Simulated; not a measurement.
`OP1[SiH2][Se]1`. Charge 0, multiplicity 1.

```xyz
7

O    -0.9044    1.0586   -1.1991
P    -0.7143   -0.5450   -0.8449
Si    0.3659   -0.3655    1.0971
Se    1.5811   -0.8982   -0.7055
H    -1.0477    1.1793   -2.1434
H     0.5381    0.9869    1.6723
H     0.1812   -1.4161    2.1235
```

Problem. What are the harmonic wavenumbers in cm⁻¹ at PBE0-D4/def2-TZVP (finite differences of forces, unscaled)? (Best estimate.)

Solution. The program gave: 191, 214, 304, 338, 392, 503, 539, 562, 639, 802, 935, 1042, 2242, 2263, 3845.

Problem. Is this a minimum?

Solution. Yes, all 15 modes are real.

Problem. Give the ideal-gas thermochemistry at 298.15 K and 1 bar (rigid rotor, harmonic oscillator; point group C1, symmetry number 1).

Solution. Zero-point energy 88.6 kJ/mol; H(298) − E = 106.7 kJ/mol; entropy 330.2 J/(mol·K), of which translation 171.9, rotation 114.9, vibration 43.4; G(298) − E = 8.2 kJ/mol.

Wall-clock times of runs on this molecule (7 atoms): PBE0-D4/def2-TZVP relaxation, 3.2 min; PBE0-D4/def2-TZVP vibrational analysis, 5.3 min. They ran on 2 threads of AMD EPYC. The hosts were shared, so the times are rough. The program was a development build.
